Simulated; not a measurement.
Reactions of `[CH3][GaH][GeH2][C]#N`.

Gas-phase electronic energies from the program, PBE0-D4/def2-TZVP geometries. CCSD(T)/CBS is the MP2 limit (def2-TZVPP, def2-QZVPP) plus CCSD(T) − MP2 in def2-TZVPP, frozen cores. This one scheme is used for every species. For Ga, Ge outer-core shells are correlated without core-valence functions, which leaves a few kJ/mol of doubt a bond. Scalar relativity is left out up to krypton. Each species was taken in one conformer, which may not be the lowest. Close contacts that the SMILES don't draw, and that count in the energies: S···Ga 2.84 Å in `[CH3][GaH][SiH2]S`.

(1) Order these by ΔE at CCSD(T)/CBS, lowest first. (Estimate.)
A. `[CH3][GaH][GeH2][C]#N` → `C#[C][GeH2][GaH][NH2]`
B. `[CH3][GaH][GeH2][C]#N` + H–F → `[CH3][GaH][GeH2][F]` + `C#N`
C. `[CH3][GaH][GeH2][C]#N` + `[SiH3]S` → `[CH3][GaH][SiH2]S` + `N#[C][GeH3]`
D. `[CH3][GaH][GeH2][C]#N` + CH₃OH → `N#[C][GeH3]` + `C[O][GaH][CH3]`
E. `[CH3][GaH][GeH2][C]#N` + `C#N` → `N#[C][GeH2][C]#N` + `[CH3][GaH2]`

Largest T1 diagnostic: 0.014, for `C#N`.

## Answers

(1) D (-22.6 kJ/mol), B (-11.4 kJ/mol), C (+32.8 kJ/mol), E (+45.7 kJ/mol), A (+67.8 kJ/mol).

Wall-clock times of runs on species here: PBE0-D4/def2-TZVP vibrational analysis (8 runs), 1.2 s to 2.4 min each. They ran on 2 to 4 threads of Arm Neoverse V1 or Intel Xeon Platinum 8488C (where recorded). Some shared hosts; development build.
